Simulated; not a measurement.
Results of a calculation; reference values are marked as such.
Task: Bh II, configuration [Rn] 5f14 6d3 7s2 7p1 (not the ground configuration). Code: a radial shooting solver on a logarithmic mesh with Libxc functionals. Model: scalar-relativistic Kohn-Sham, PBE, spin-unpolarised, spherical densities, point nucleus. Some entries of the table are withheld. Estimate them.

orbital,occ.,eigenvalue (eV),<1/r> (bohr^-1),r(max) (bohr)
1s,2,-170808.5,169.8,0.005884
2s,2,-34019.08,39.96,0.03729
2p,6,-26219.31,29.46,0.03390
3s,2,(1),14.35,(2)
3p,6,-6907.114,11.50,0.1147
3d,10,-5540.562,10.43,0.09468
4s,2,-2507.072,6.273,0.2379
4p,6,-1830.224,5.191,0.2632
4d,10,-1309.516,4.661,0.2657
4f,14,-807.5731,4.313,0.2251
5s,2,-625.0899,2.942,0.4777
5p,6,-403.8273,2.432,0.5431
5d,10,-218.9859,2.063,0.6003
6s,2,-111.7449,1.290,0.9716
6p,6,(3),0.9877,1.185
5f,14,-49.5970,1.577,0.6860
7s,2,-17.0021,0.4855,2.305
6d,3,(4),0.6476,1.606
7p,1,-8.2497,0.3370,3.189

Result: 
(1) 3s eigenvalue (eV): -8999.476
(2) 3s r(max) (bohr): 0.1073
(3) 6p eigenvalue (eV): -56.7379
(4) 6d eigenvalue (eV): -15.6891

Run time: the calculation behind this took 0.3 s of wall time on one thread (processor not recorded).
